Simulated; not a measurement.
All-electron atom: Sg3+ in [Rn] 5f14 6d2 7s1 (not the ground configuration).

Method: scalar-relativistic Kohn-Sham, BLYP, spin-polarised, spherical densities, finite nucleus; open shells are filled with parallel spins first (spin-orbit coupling, left out, can overturn this in heavy ions); Fermi nuclear charge, rms radius 5.97 fm (estimated from 0.836 A^(1/3) + 0.57 fm); computed with a radial shooting solver on a logarithmic mesh with Libxc functionals.

Energy parts (Ry):
| part | energy |
|---|---|
| total | -80908.1912 |
| kinetic | 102501.8837 |
| electron-nucleus | -211298.1688 |
| Hartree | 29117.5698 |
| exchange-correlation | -1229.4759 |

Orbitals (lengths in bohr, moments of r in powers of bohr; r(max) is where P^2 peaks; r(90%) holds 90 % of the orbital's charge):
| orbital | occ. | eigenvalue (Ry) | r(90%) | <1/r> | r(max) |
|---|---|---|---|---|---|
| 1s up | 1 | -12181.87 | 0.0205 | 163.2 | 0.006076 |
| 1s down | 1 | -12181.87 | 0.0205 | 163.2 | 0.006076 |
| 2s up | 1 | -2416.457 | 0.0718 | 38.56 | 0.03813 |
| 2s down | 1 | -2416.453 | 0.0718 | 38.56 | 0.03813 |
| 2p up | 3 | -1884.158 | 0.0734 | 29.09 | 0.03432 |
| 2p down | 3 | -1884.154 | 0.0734 | 29.09 | 0.03432 |
| 3s up | 1 | -638.6098 | 0.174 | 13.93 | 0.1094 |
| 3s down | 1 | -638.6080 | 0.174 | 13.93 | 0.1094 |
| 3p up | 3 | -495.2750 | 0.189 | 11.35 | 0.1161 |
| 3p down | 3 | -495.2731 | 0.189 | 11.35 | 0.1161 |
| 3d up | 5 | -397.6511 | 0.179 | 10.31 | 0.09576 |
| 3d down | 5 | -397.6480 | 0.179 | 10.31 | 0.09576 |
| 4s up | 1 | -177.7282 | 0.362 | 6.108 | 0.2424 |
| 4s down | 1 | -177.7241 | 0.362 | 6.108 | 0.2424 |
| 4p up | 3 | -131.2205 | 0.403 | 5.115 | 0.2667 |
| 4p down | 3 | -131.2166 | 0.403 | 5.115 | 0.2667 |
| 4d up | 5 | -94.02203 | 0.425 | 4.596 | 0.2692 |
| 4d down | 5 | -94.01747 | 0.425 | 4.596 | 0.2692 |
| 4f up | 7 | -57.90027 | 0.421 | 4.250 | 0.2282 |
| 4f down | 7 | -57.89601 | 0.421 | 4.250 | 0.2282 |
| 5s up | 1 | -44.74912 | 0.712 | 2.866 | 0.4874 |
| 5s down | 1 | -44.73997 | 0.712 | 2.866 | 0.4874 |
| 5p up | 3 | -29.54160 | 0.821 | 2.390 | 0.5515 |
| 5p down | 3 | -29.53334 | 0.821 | 2.390 | 0.5516 |
| 5d up | 5 | -16.40078 | 0.957 | 2.023 | 0.6103 |
| 5d down | 5 | -16.39179 | 0.957 | 2.023 | 0.6103 |
| 6s up | 1 | -8.86686 | 1.53 | 1.245 | 0.9979 |
| 6s down | 1 | -8.82418 | 1.52 | 1.250 | 0.9965 |
| 6p up | 3 | -5.15749 | 1.95 | 0.9573 | 1.216 |
| 6p down | 3 | -5.07599 | 1.93 | 0.9648 | 1.211 |
| 5f up | 7 | -4.38346 | 1.33 | 1.522 | 0.7034 |
| 5f down | 7 | -4.36026 | 1.32 | 1.528 | 0.7029 |
| 7s up | 1 | -2.31922 | 3.54 | 0.5047 | 2.304 |
| 6d up | 2 | -2.28976 | 2.89 | 0.6458 | 1.652 |
| 7s down | 0 | -2.20242 | 3.60 | 0.4967 | 2.318 |
| 6d down | 0 | -2.16806 | 2.91 | 0.6478 | 1.637 |

The highest occupied level is 6d up at -31.154 eV. The electron density at the nucleus is 2.342e+07 e/bohr^3 (large components only). The spin density at the nucleus is 1078 e/bohr^3 (1s 3, 2s -2, 3s 2, 4s 2, 5s 1, 6s -62, 7s 1135). The density falls to 0.001 e/bohr^3 at r = 3.82 bohr.

The calculation behind this took 0.4 s (wall time) on one thread (processor not recorded).
